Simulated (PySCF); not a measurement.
A PySCF script (with the pyscf-properties extension) for the NMR shieldings of `C#[C][GaH][C](C)(C)CC`, C7H13Ga, on a GFN2-xTB geometry:

```python
import basis_set_exchange as bse
import numpy as np
from pyscf import gto, dft
from pyscf.prop import nmr

atoms = """
C     3.339527    2.377314   -0.462721
C     2.508027    1.745176    0.146458
Ga    1.115068    0.683514    1.060683
C    -0.107198   -0.655776    0.050530
C     0.751252   -1.573136   -0.826399
C    -0.857145   -1.469502    1.105900
C    -1.072086    0.119106   -0.856501
C    -1.934747    1.127742   -0.109356
H     4.071303    2.935896   -0.980012
H     1.015683    0.914321    2.635761
H     1.375129   -0.977354   -1.497970
H     0.128998   -2.232323   -1.434945
H     1.408154   -2.191850   -0.211792
H    -0.161803   -2.126798    1.633097
H    -1.315393   -0.809837    1.847909
H    -1.638927   -2.084370    0.656252
H    -1.720677   -0.586182   -1.387992
H    -0.478273    0.651601   -1.610141
H    -2.510864    1.733286   -0.806280
H    -2.628515    0.633698    0.566647
H    -1.296431    1.802416    0.480401
"""
names = dict.fromkeys(["C", "Ga", "H"], "pcSseg-1")
basis = {el: gto.basis.parse(bse.get_basis(n, elements=[el], fmt="nwchem")) for el, n in names.items()}
mol = gto.M(atom=atoms, basis=basis, charge=0, verbose=0)
mf = dft.RKS(mol, xc="PBE0")
mf.grids.level = 2
mf.grids.alignment = dft.numint.BLKSIZE   # the property module wants whole blocks of grid points
mf.conv_tol = 1e-9
mf.kernel()

calc = nmr.RKS(mf)   # GIAO
C = mf.mo_coeff
Co = C[:, mf.mo_occ > 0]
resp = mf.gen_response(singlet=True, hermi=2)
def vind(x):   # induced exchange potential for any number of trial vectors
    d = np.einsum("pi,xij,qj->xpq", C, 2 * x.reshape(-1, C.shape[1], Co.shape[1]), Co, optimize=True)
    return np.einsum("xpq,pi,qj->xij", resp(d - d.transpose(0, 2, 1)), C, Co, optimize=True).ravel()
mo1, _ = nmr.rhf.solve_mo1(calc, with_cphf=vind)
sigma = calc.kernel(mo1)
for i, s in enumerate(sigma):   # ppm
    w = np.linalg.eigvalsh((s + s.T) / 2)
    print("%2d %-2s iso %8.1f  s11 %8.1f  s22 %8.1f  s33 %8.1f" % (i, mol.atom_pure_symbol(i), w.mean(), *w))
```

Question: What are the results?

Answer: 
```
 0 C  iso     77.8  s11     -2.0  s22      1.5  s33    233.9
 1 C  iso     86.4  s11    -17.1  s22    -11.0  s33    287.4
 2 Ga iso   1235.8  s11    940.6  s22   1375.8  s33   1390.9
 3 C  iso    138.8  s11    106.0  s22    151.6  s33    158.9
 4 C  iso    157.0  s11    138.6  s22    147.1  s33    185.4
 5 C  iso    158.5  s11    139.7  s22    153.7  s33    182.0
 6 C  iso    146.4  s11    125.8  s22    143.9  s33    169.6
 7 C  iso    166.5  s11    149.6  s22    168.7  s33    181.2
 8 H  iso     29.3  s11     24.3  s22     24.8  s33     38.9
 9 H  iso     25.2  s11     20.1  s22     20.5  s33     35.0
10 H  iso     29.8  s11     24.9  s22     29.0  s33     35.4
11 H  iso     30.6  s11     27.1  s22     28.0  s33     36.8
12 H  iso     30.5  s11     26.9  s22     27.8  s33     37.0
13 H  iso     30.2  s11     26.4  s22     28.0  s33     36.3
14 H  iso     29.4  s11     25.6  s22     27.8  s33     34.9
15 H  iso     30.8  s11     27.4  s22     28.0  s33     37.2
16 H  iso     30.7  s11     26.4  s22     29.7  s33     35.8
17 H  iso     29.5  s11     26.0  s22     28.7  s33     33.7
18 H  iso     30.2  s11     25.8  s22     27.0  s33     37.9
19 H  iso     30.1  s11     25.6  s22     29.3  s33     35.3
20 H  iso     31.5  s11     26.5  s22     32.2  s33     35.8
```

These numbers come from an equivalent density-fitted implementation of the same equations, which agrees with the script to about 0.01 ppm for H and up to a few tenths of a ppm for heavy atoms, so last digits may differ.

Relativistic effects, spin–orbit coupling among them, are left out; they matter for Ga and for the light atoms bonded to it.

Size and cost of the density-fitted run: 225 basis functions, 94 s wall time on 1 thread of an Arm Neoverse N1, shared host; peak memory 0.96 GiB.
